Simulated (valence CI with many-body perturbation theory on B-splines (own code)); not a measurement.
Energy levels of Lv109+

Level of theory: configuration interaction combined with many-body perturbation theory (CI+MBPT): five valence electrons over a frozen Dirac-Fock core [He], a basis of 9 s, 9 p, 8 d, 6 f, 3 g, 1 h functions for each j, with the one-electron correlation potential Σ1, the two-electron term Σ2, the three-electron term Σ3, Breit, model QED; selected CI, second order for the rest (own B-spline code, finite nucleus).

No measured spectrum was set against this ion. As an estimate, large intervals hold to a few tenths of a per cent, small ones and those within an open d or f shell to about a per cent. Among the levels kept, up to 1400 cm⁻¹ of a level comes from second order outside the variational space, and about a tenth of that is noise between levels of different J, which matters for small intervals. The start configuration was taken from a lighter ion of the sequence.

Levels 1 to 43 of 43, with energies above the lowest level, (2s^2 2p1/2^2 2p3/2) J=3/2. "Leading %" is the weight of the configuration and term that name the level; weights of strongly mixed levels are sums over their largest components and can fall short. In the jj column 3d3/2^4 stands for four electrons in 3d with j = 3/2. Lifetimes count E1, E2, E3, M1 and M2 decay at the calculated energies, and are blank where another channel may lead or the interval is too uncertain; long ones can be off by a factor of two.

| No. | Configuration | Term | J | E (× 10³ cm⁻¹) | Leading % | Second component | Leading jj | Lifetime |
| --- | --- | --- | --- | --- | --- | --- | --- | --- |
| 1 | 2s²2p³ | ²P° | 3/2 | 0.00 | 50 | 28 % 2s²2p³ ²D° | 2s^2 2p1/2^2 2p3/2 (100 %) |  |
| 2 | 2s²2p³ | ⁴S° | 3/2 | 110180 | 56 | 44 % 2s²2p³ ²D° | 2s^2 2p1/2 2p3/2^2 (100 %) | 53.3 fs |
| 3 | 2s²2p³ | ²D° | 5/2 | 110250 | 100 |  | 2s^2 2p1/2 2p3/2^2 (100 %) | 250 fs |
| 4 | 2s²2p³ | ²P° | 1/2 | 111250 | 100 |  | 2s^2 2p1/2 2p3/2^2 (100 %) | 98.8 fs |
| 5 | 2s2p⁴ | ⁴P | 5/2 | 114750 | 67 | 33 % 2s2p⁴ ²D | 2s 2p1/2^2 2p3/2^2 (100 %) | 2.13 fs |
| 6 | 2s2p⁴ | ²S | 1/2 | 116500 | 66 | 23 % 2s2p⁴ ⁴P | 2s 2p1/2^2 2p3/2^2 (100 %) | 661 as |
| 7 | 2s2p⁴ | ²P | 3/2 | 116540 | 55 | 34 % 2s2p⁴ ²D | 2s 2p1/2^2 2p3/2^2 (100 %) | 338 as |
| 8 | 2s²2p²3s | ⁴P | 1/2 | 161370 | 45 | 33 % 2s²2p²3s ²S | 2s^2 2p1/2^2 3s (100 %) | 378 as |
| 9 | 2s²2p²3p | ²P° | 1/2 | 162780 | 48 | 37 % 2s²2p²3p ⁴D° | 2s^2 2p1/2^2 3p1/2 (100 %) | 25.8 fs |
| 10 | 2s²2p²3p | ²P° | 3/2 | 195290 | 37 | 19 % 2s²2p²3p ⁴D° | 2s^2 2p1/2^2 3p3/2 (100 %) | 3.84 fs |
| 11 | 2s²2p²3d | ²D | 3/2 | 196500 | 44 | 31 % 2s²2p²3d ⁴F | 2s^2 2p1/2^2 3d3/2 (100 %) | 558 as |
| 12 | 2s²2p²3d | ²D | 5/2 | 202670 | 38 | 17 % 2s²2p²3d ⁴D | 2s^2 2p1/2^2 3d5/2 (100 %) | 105 as |
| 13 | 2s²2p³ | ²P° | 3/2 | 222300 | 50 | 28 % 2s²2p³ ²D° | 2s^2 2p3/2^3 (99 %) | 15.8 fs |
| 14 | 2s2p⁴ | ⁴P | 3/2 | 225800 | 88 | 8 % 2s2p⁴ ²D | 2s 2p1/2 2p3/2^3 (100 %) | 672 as |
| 15 | 2s2p⁴ | ²D | 5/2 | 226040 | 67 | 33 % 2s2p⁴ ⁴P | 2s 2p1/2 2p3/2^3 (100 %) | 682 as |
| 16 | 2s2p⁴ | ²D | 3/2 | 227370 | 59 | 41 % 2s2p⁴ ²P | 2s 2p1/2 2p3/2^3 (100 %) | 287 as |
| 17 | 2s2p⁴ | ²P | 1/2 | 227410 | 66 | 34 % 2s2p⁴ ⁴P | 2s 2p1/2 2p3/2^3 (100 %) | 284 as |
| 18 | 2p⁵ | ²P° | 3/2 | 232570 | 99 |  | 2p1/2^2 2p3/2^3 (99 %) | 229 as |
| 19 | 2s²2p²4s | ⁴P | 1/2 | 251140 | 45 | 33 % 2s²2p²4s ²S | 2s^2 2p1/2^2 4s (100 %) | 579 as |
| 20 | 2s²2p²4p | ²P° | 1/2 | 251660 | 48 | 37 % 2s²2p²4p ⁴D° | 2s^2 2p1/2^2 4p1/2 (100 %) | 915 as |
| 21 | 2s²2p²4p | ²P° | 3/2 | 264990 | 37 | 19 % 2s²2p²4p ⁴D° | 2s^2 2p1/2^2 4p3/2 (100 %) | 4.09 fs |
| 22 | 2s²2p²4d | ²D | 3/2 | 265470 | 44 | 31 % 2s²2p²4d ⁴F | 2s^2 2p1/2^2 4d3/2 (100 %) | 801 as |
| 23 | 2s²2p²4d | ²D | 5/2 | 268120 | 38 | 17 % 2s²2p²4d ⁴D | 2s^2 2p1/2^2 4d5/2 (100 %) | 240 as |
| 24 | 2s²2p²4f | ²F° | 5/2 | 268270 | 43 | 29 % 2s²2p²4f ⁴G° | 2s^2 2p1/2^2 4f5/2 (100 %) | 450 as |
| 25 | 2s²2p²4f | ²F° | 7/2 | 269450 | 39 | 17 % 2s²2p²4f ²G° | 2s^2 2p1/2^2 4f7/2 (100 %) | 474 as |
| 26 | 2s²2p²3s | ⁴P | 3/2 | 272060 | 88 | 9 % 2s²2p²3s ²P | 2s^2 2p1/2 2p3/2 3s (100 %) | 660 as |
| 27 | 2s²2p²3s | ²D | 5/2 | 272110 | 66 | 34 % 2s²2p²3s ⁴P | 2s^2 2p1/2 2p3/2 3s (100 %) | 597 as |
| 28 | 2s²2p²3s | ²P | 1/2 | 272210 | 67 | 33 % 2s²2p²3s ⁴P | 2s^2 2p1/2 2p3/2 3s (100 %) | 287 as |
| 29 | 2s²2p²3s | ²D | 3/2 | 272260 | 64 | 36 % 2s²2p²3s ²P | 2s^2 2p1/2 2p3/2 3s (100 %) | 300 as |
| 30 | 2s²2p²3p | ⁴P° | 1/2 | 273350 | 50 | 28 % 2s²2p²3p ⁴D° | 2s^2 2p1/2 2p3/2 3p1/2 (100 %) | 25.2 fs |
| 31 | 2s²2p²3p | ⁴D° | 3/2 | 273360 | 51 | 24 % 2s²2p²3p ²D° | 2s^2 2p1/2 2p3/2 3p1/2 (100 %) | 26.3 fs |
| 32 | 2s²2p²3p | ²F° | 5/2 | 273370 | 51 | 30 % 2s²2p²3p ²D° | 2s^2 2p1/2 2p3/2 3p1/2 (100 %) | 28.8 fs |
| 33 | 2s²2p²3p | ²P° | 3/2 | 274480 | 43 | 21 % 2s²2p²3p ²D° | 2s^2 2p1/2 2p3/2 3p1/2 (97 %) | 8.87 fs |
| 34 | 2s2p³3s | ⁴P° | 5/2 | 276080 | 50 | 23 % 2s2p³3s ⁶S° | 2s 2p1/2^2 2p3/2 3s (100 %) | 745 as |
| 35 | 2s2p³3s | ²P° | 3/2 | 276640 | 34 | 20 % 2s2p³3s ⁴S° | 2s 2p1/2^2 2p3/2 3s (98 %) | 311 as |
| 36 | 2s2p³3p | ²D | 5/2 | 277560 | 28 | 19 % 2s2p³3p ⁴D | 2s 2p1/2^2 2p3/2 3p1/2 (100 %) | 210 as |
| 37 | 2s2p³3p | ⁴P | 3/2 | 277650 | 30 | 18 % 2s2p³3p ⁶P | 2s 2p1/2^2 2p3/2 3p1/2 (100 %) | 518 as |
| 38 | 2s2p³3s | ²P° | 1/2 | 277660 | 44 | 28 % 2s2p³3s ⁴D° | 2s 2p1/2^2 2p3/2 3s (100 %) | 197 as |
| 39 | 2s2p³3s | ²P° | 3/2 | 277930 | 42 | 20 % 2s2p³3s ⁴S° | 2s 2p1/2^2 2p3/2 3s (99 %) | 323 as |
| 40 | 2s2p³3p | ²P | 1/2 | 279020 | 37 | 19 % 2s2p³3p ⁴P | 2s 2p1/2^2 2p3/2 3p1/2 (100 %) | 149 as |
| 41 | 2s2p³3p | ²D | 3/2 | 279030 | 37 | 20 % 2s2p³3p ⁴F | 2s 2p1/2^2 2p3/2 3p1/2 (100 %) | 208 as |
| 42 | 2s²2p²5s | ⁴P | 1/2 | 290300 | 45 | 33 % 2s²2p²5s ²S | 2s^2 2p1/2^2 5s (100 %) | 991 as |
| 43 | 2s²2p²5p | ²P° | 1/2 | 290560 | 48 | 37 % 2s²2p²5p ⁴D° | 2s^2 2p1/2^2 5p1/2 (100 %) | 1.25 fs |

The ionisation energy to 2s²2p² ³P0 of the next ion comes out as 43805 eV. All 43 levels together are meant to be complete up to 297110 × 10³ cm⁻¹.

Timing: the calculation behind this took 2.6 min of wall time on one thread of AMD EPYC 7R43 (Zen 3). The host was shared, so the time is rough.
